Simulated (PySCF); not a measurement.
C2H7BrSi, SMILES CC[SiH2]Br. Atoms are numbered in the order given.

```xyz
11

Si    -0.1125     1.0821    -0.4814
Br     1.1398    -0.5593     0.4227
C     -1.7817     0.3834    -0.9927
C     -2.6029    -0.2233     0.1513
H     -0.2589     2.1420     0.5541
H      0.6322     1.6214    -1.6516
H     -2.3325     1.2126    -1.4752
H     -1.6017    -0.3642    -1.7848
H     -3.5681    -0.6124    -0.2098
H     -2.8176     0.5224     0.9340
H     -2.0632    -1.0561     0.6286
```
Charge 0, spin multiplicity 1.

Geometry optimised at B3LYP-D3(BJ)/def2-SVP. Other conformers were not sampled.

These are PBE/def2-TZVP (PySCF) values and carry that method's errors.

Atomic charges (e):

| atom | IAO | Löwdin | meta-Löwdin |
|---|---|---|---|
| Si1 | 0.70 | 0.02 | 0.60 |
| Br2 | -0.27 | 0.14 | -0.27 |
| C3 | -0.54 | -0.43 | -0.43 |
| C4 | -0.42 | -0.34 | -0.34 |
| H5 | -0.11 | -0.03 | -0.08 |
| H6 | -0.11 | -0.03 | -0.08 |
| H7 | 0.16 | 0.15 | 0.13 |
| H8 | 0.16 | 0.15 | 0.13 |
| H9 | 0.15 | 0.12 | 0.12 |
| H10 | 0.14 | 0.12 | 0.11 |
| H11 | 0.15 | 0.12 | 0.12 |

Computed Mayer and Wiberg (Löwdin basis) orders of the bonds:
| bond | Mayer | Wiberg |
|---|---|---|
| Si1–Br2 | 1.12 | 1.73 |
| Si1–C3 | 1.02 | 1.19 |
| C3–C4 | 1.00 | 1.32 |
| Si1–H5 | 0.93 | 0.93 |
| Si1–H6 | 0.93 | 0.93 |
| C3–H7 | 0.92 | 0.83 |
| C3–H8 | 0.93 | 0.84 |
| C4–H9 | 0.96 | 0.90 |
| C4–H10 | 0.97 | 0.91 |
| C4–H11 | 0.96 | 0.90 |
